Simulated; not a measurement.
Reactions of C₂H₅FSeSi (`FC1([SeH])C[SiH2]1`).

Isolated molecules relaxed with PBE0-D4/def2-TZVP; ΔE leaves out vibrations. CCSD(T)/CBS is the MP2 limit (def2-TZVPP, def2-QZVPP) plus CCSD(T) − MP2 in def2-TZVPP, frozen cores. This one scheme is used for every species. Double bonds are as drawn, so ΔE can hold a change between cis and trans. For Br, Se outer-core shells are correlated without core-valence functions, which leaves a few kJ/mol of doubt a bond. Scalar relativity is left out up to krypton. One conformer a species, not always the lowest.

Task: Order these by ΔE at CCSD(T)/CBS, lowest first. (Estimate.)
A. `FC1([SeH])C[SiH2]1` + PH₃ → `P[SeH]` + `FC1C[SiH2]1`
B. `FC1([SeH])C[SiH2]1` + `N[SiH](F)Br` → `N[SiH](F)[SeH]` + `FC1(Br)C[SiH2]1`
C. `FC1([SeH])C[SiH2]1` + `[NH]1[AlH][SiH2]1` → `[SeH][SiH]1[NH][AlH]1` + `FC1C[SiH2]1`
D. `FC1([SeH])C[SiH2]1` + `[SiH3]P` → `P[SiH2][SeH]` + `FC1C[SiH2]1`
E. `FC1([SeH])C[SiH2]1` + `[AlH2]/[N]=C\[SiH3]` → `[AlH2]/[N]=C\[SeH]` + `FC1([SiH3])C[SiH2]1`
F. `FC1([SeH])C[SiH2]1` + `COCC=N` → `COC[SeH]` + `N=CC1(F)C[SiH2]1`

Result: C (-108.5 kJ/mol), D (-94.0 kJ/mol), A (-44.7 kJ/mol), E (-33.1 kJ/mol), F (-18.0 kJ/mol), B (+57.0 kJ/mol).

Largest T1 diagnostic: 0.015, for `[AlH2]/[N]=C\[SiH3]`.

Wall times of runs on species here (4 to 12 atoms): PBE0-D4/def2-TZVPP single point (17 runs), 0.65 to 4.7 s each; PBE0-D4/def2-TZVP vibrational analysis (13 runs), 8.5 s to 3.4 min each. They ran on 2 to 4 threads of various AMD EPYC, Arm Neoverse and Intel Xeon processors (where recorded). Some hosts were shared with other jobs. The program was a development build.
